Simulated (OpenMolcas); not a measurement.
Au3+ (d8) in a complex was computed by CASSCF with the d shell active (OpenMolcas, ANO-RCC-VTZP on the metal). Its lowest spin-free states, and all those of the highest spin:

| 2S+1 | Degeneracy | E (cm-1) |
| --- | --- | --- |
| 3 | 1 | 0.0 |
| 1 | 2 | 8855 |
| 1 | 1 | 17690 |
| 3 | 3 | 43756 |
| 3 | 3 | 50607 |
| 1 | 3 | 52004 |
| 1 | 3 | 55116 |
| 3 | 3 | 91948 |
| 1 | 3 | 101628 |
| 1 | 2 | 101983 |
| 1 | 1 | 116293 |

**Question.** Is the site octahedral, tetrahedral or cube-like, axial, or of lower symmetry?

**Answer.** The states with 2S+1 = 3 have orbital degeneracies 1, 3, 3, 3. Threefold states need a cubic site. For d8 at this spin an octahedron puts the single A2 below the threefold T2 and a tetrahedron or cube puts the threefold T1 below the threefold T2, so the site is octahedral. The first gap at this spin, 43800 cm-1, is |10Dq| in ligand-field theory. The run had Au3+ with 6 ligands (cyanide (C-bound)) in octahedral coordination (Oh) at 2.12 Å. A charge of +0.5 e stands 2.8 Å behind each ligand. Ligand basis ANO-RCC-VDZP.

Without dynamic correlation the repulsion within the d shell is too large (B by tens of per cent), so at a given field states of lower spin stand too high. Real 4d8 and 5d8 ions are as a rule square planar and diamagnetic. The least metal-like active orbital is 67 % on the metal (Löwdin) and no ligand orbital is active, so the numbers are rough. With metal d orbitals alone the field can be off either way by tens of per cent. Ligand-to-metal charge-transfer states are missing. With cyanide B can be far above the real value. With no ligand orbital active B as a rule stays too high, so bands that hang on it stand too high and its fall with covalency is understated. No π* orbital is active, which lowers the field, and the bond length is a model value, so 10Dq can be off either way by tens of per cent, and charge-transfer states below the high d-d states are missing. The distance lies 5 % under the 2.23 Å that this model takes as the normal distance (a Shannon-type radius plus a fixed donor radius); by an R⁻⁵ law this alone changes a d-shell field by about +29 %. No measured value stands beside these numbers; the geometry was imposed, not optimised, and the real ion may take another.

Cost: the OpenMolcas run behind this (13 atoms in its input) took 1.8 min of wall time on one thread of Arm Neoverse V2. Launch command: `OMP_NUM_THREADS=1 MOLCAS_MEM=2457 MOLCAS_PROJECT=a pymolcas a.inp > a.log`. The host was shared with other jobs, which can slow a run.
